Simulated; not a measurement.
Consider the cleavage of the Si–Ge bond: `[CH3][Ge]([SiH3])([Cl])[Cl]` + `C[O][Hf]([NH2])([OH])[OH]` → `C[O][Hf]([NH2])([OH])[O][SiH3]` + `[CH3][GeH]([Cl])[Cl]`.

Computed with an electronic-structure code on PBE0-D4/def2-TZVP structures; ΔE is electronic, products minus reactants. CBS: MP2 limit from def2 TZ/QZ plus the TZ coupled-cluster correction, frozen cores. Elements past krypton have def2 core potentials. For Ge, Hf outer-core shells are correlated without core-valence functions, which leaves a few kJ/mol of doubt a bond. Scalar relativity is left out up to krypton. One conformer a species, not always the lowest.

```csv
species,CCSD(T)/CBS(def2) energy (Eh)
`[CH3][Ge]([SiH3])([Cl])[Cl]`,-3326.51325
`C[O][Hf]([NH2])([OH])[OH]`,-370.61468
`C[O][Hf]([NH2])([OH])[O][SiH3]`,-660.93981
`[CH3][GeH]([Cl])[Cl]`,-3036.22487
```

(1) Work out ΔE.

Largest T1 diagnostic among the species: 0.015.

## Answers

(1) ΔE = (-660.93981) + (-3036.22487) − (-3326.51325) − (-370.61468) = -0.03675 Eh = -1.00 eV.

From BLYP to BHLYP (50 % exact exchange), in def2-TZVPP and without D4, ΔE moves by −0.19 eV. Leaving LDA and LC-ωPBE aside and taking each functional with its dispersion term where it has one, the values, not all of them listed here, spread over 0.33 eV, from BHLYP-D4 to PBE-D4. The D4 term adds +0.06 eV with B3LYP and +0.03 eV with PBE0; it sums over pairs of atoms, weighted by their polarisabilities, and B3LYP, whose exchange is more repulsive, gets the larger term.

B3LYP here is the variant with VWN-RPA as its local correlation; programs differ in this.

Wall-clock times of runs on species here (8 to 16 atoms): BHLYP-D4/def2-TZVPP single point (4 runs), 1.1 to 5.5 s each on 2 to 4 threads, plus one NVIDIA H100 GPU for 3 of the runs; PBE0-D4/def2-TZVP vibrational analysis (4 runs), 40 s to 2.5 min each on 2 to 4 threads, plus one NVIDIA H100 GPU for 3 of the runs. They ran on AMD EPYC 7R13 or AMD EPYC 9R45 (where recorded). Some hosts and some GPUs were shared, and the program was a development build.
